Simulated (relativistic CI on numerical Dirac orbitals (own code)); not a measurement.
Pa73+: sensitivity of the levels to the model

Base calculation: Dirac-Coulomb-Breit CI, separate exchange-only KLI orbitals for each configuration, model QED, unscaled Slater integrals.

CI space (outside the closed core [Ne]): 3s2 3p6, 3s2 3p5 3d, 3s 3p6 3d, 3s2 3p5 4s, 3s2 3p5 4p, 3s2 3p5 4d, 3s2 3p5 4f, 3s 3p6 4s, 3p6 3d 4p, 3s 3p6 4p, 3s 3p6 4d, 3s 3p6 4f, 3s2 3p5 5s, 3s2 3p5 5p, 3s2 3p5 5d, 3s2 3p5 5f, 3s2 3p5 5g, 3s 3p6 5s, 3s 3p6 5p, 3s2 3p5 6s, 3s2 3p5 6p, 3s 3p6 5d, 3p6 3d2, 3p5 3d3, 3p5 3d2 4s, 3p5 3d2 4p, 3p5 3d2 4d, 3p5 3d2 4f, 3p6 3d 4s, 3p5 3d 4s2, 3p5 3d 4s 4p, 3p5 3d 4s 4d, 3p5 3d 4s 4f. Double excitations out of closed p, d and f shells are left out; levels of such configurations are missing from the list, as are those of other unlisted configurations, and high levels can miss mixing partners. These lack a partner that the ground configuration has and come out too high: 3s2 3p5 5s, 3s2 3p5 5p, 3s2 3p5 5d, 3s2 3p5 5f, 3s2 3p5 5g.

Variants: (1) configuration mixing switched off. Shifts of the energy above 3s2 3p6 1S_0, in eV, for the lowest level and the first level of each name with at least 55 % of one term (blank where a level changes its place among those of its configuration and J or its character, or is not in the variant):

| Level | Base | Δ(1) |
| --- | --- | --- |
| 3s2 3p6 1S_0 | 0.00 | 0.00 |
| 3s2 3p5 3d 3P°_0 | 311.58 | -0.51 |
| 3s2 3p5 3d 3P°_1 | 327.81 | -0.51 |
| 3s2 3p5 3d 3F°_4 | 525.55 | -0.39 |
| 3s2 3p5 3d 3D°_3 | 547.73 | -0.52 |
| 3s2 3p5 3d 1P°_1 | 586.41 | -0.52 |
| 3s2 3p5 3d 3F°_2 | 1281.83 | -0.42 |
| 3s 3p6 3d 3D_1 | 1590.79 | -0.08 |
| 3s 3p6 3d 3D_2 | 1600.44 | -0.08 |
| 3s 3p6 3d 3D_3 | 1795.03 | -0.11 |
| 3s 3p6 3d 1D_2 | 1813.84 | -0.04 |
| 3p6 3d2 3F_2 | 3203.08 | +0.55 |
| 3p6 3d2 3P_0 | 3236.81 | +0.38 |
| 3p6 3d2 3F_3 | 3402.13 | +0.70 |

At this charge energies of transitions that change n are usually good to better than 1 %, and those within a shell (Δn = 0) to a few per cent.

Ionisation energy from the two ground configurations alone: base 9462.95 eV. The NIST ASD value (theoretical) is 9460 eV.

LS names give the leading component of a level, which can be under half, so a name can repeat, a term be missing and a line seem to break the LS rules.

Time and hardware: of two timed runs behind this, the shorter took 4.6 s of wall time and the longer 4.8 s, on one thread of Intel Xeon Platinum 8375C (Ice Lake). The hosts were shared with other jobs.
